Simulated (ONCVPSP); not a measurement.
**Transferability test, ONCV potential for rubidium**

```
Element                 : rubidium
Generator               : ONCVPSP 4.0.1
Type                    : optimised norm-conserving Vanderbilt (ONCV)
Functional              : PBE
Relativity              : scalar-relativistic
Frozen core             : [Ar] 3d10
Valence charge          : 9
Reference configuration : 4s2 4p6 5s1
Partial waves           : 4s+5s: rc 2.20 bohr, ncon 5, nbas 8, qcut 5.1 1/bohr, 2 projectors; 4p: rc 2.00 bohr, ncon 3, nbas 8, qcut 7.9 1/bohr, 3 projectors, debl 4 Ha; d scattering state at 0.17 Ha: rc 2.00 bohr, ncon 4, nbas 9, qcut 4.9 1/bohr, local
Local potential         : the d channel
Core correction         : Teter function fitted to the true core (icmod 2), fcfact 0.35
```

Energies are relative to the spin-unpolarised reference configuration 4s2 4p6 5s1; without spin polarisation the order of configurations can differ from experiment.

```tsv
valence configuration	charge	ΔE all-electron (eV)	error AE − PS (meV)
4s2 4p6 5s0	+1	4.154	-0.2
4s2 4p6 5s0.5	+0.5	1.578	-0.1
4s2 4p6 5s0 5p1	0	1.520	+0.1
4s1 4p6 5s1	+1	37.735	-39
```

Levels in the configuration 4s2 4p6 5s0 5p1:

```tsv
level	all-electron (eV)	pseudo (eV)
4s	-33.335	-33.338
4p	-17.375	-17.375
5p	-1.345	-1.345
```

Note: no bound ghost flagged; GHOST(+) flagged for s at 16.1 eV.

Timing: the ONCVPSP run behind this took 3.8 s (wall time) on one thread (processor not recorded).
